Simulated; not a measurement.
```yaml
crystal:
  periodic: [false, false, false]
  atoms:
    - {symbol: C, position_ang: [-0.829045, -0.496278, 1.057387]}
    - {symbol: Si, position_ang: [0.534973, -0.742770, -0.163231]}
    - {symbol: F, position_ang: [1.886630, -0.157673, 0.464160]}
    - {symbol: S, position_ang: [0.171891, 0.195593, -2.046834]}
    - {symbol: S, position_ang: [-0.201612, 2.116865, -1.381611]}
    - {symbol: H, position_ang: [-0.559840, -0.947558, 2.015656]}
    - {symbol: H, position_ang: [-1.019683, 0.566911, 1.214080]}
    - {symbol: H, position_ang: [-1.746373, -0.966129, 0.695762]}
    - {symbol: H, position_ang: [0.772903, -2.166096, -0.508714]}
    - {symbol: H, position_ang: [1.073255, 2.545935, -1.343656]}
basis:
  gaussian: {orbitals: "6-31G*"}
hamiltonian: {xc: {name: HF}}
correlation: {method: mp2, frozen_orbitals: {C: 0}}
```

```sh
$ dft run in.yaml --threads 4 --pin off --events-out ev --progress --plain --max-ram 10444MiB
```

Question: How does the program answer? (Best estimate.)

Answer: the program gave: The program refused the input.
```
Functional definition: HF
Error: "frozen_orbitals" has no count for Si
```
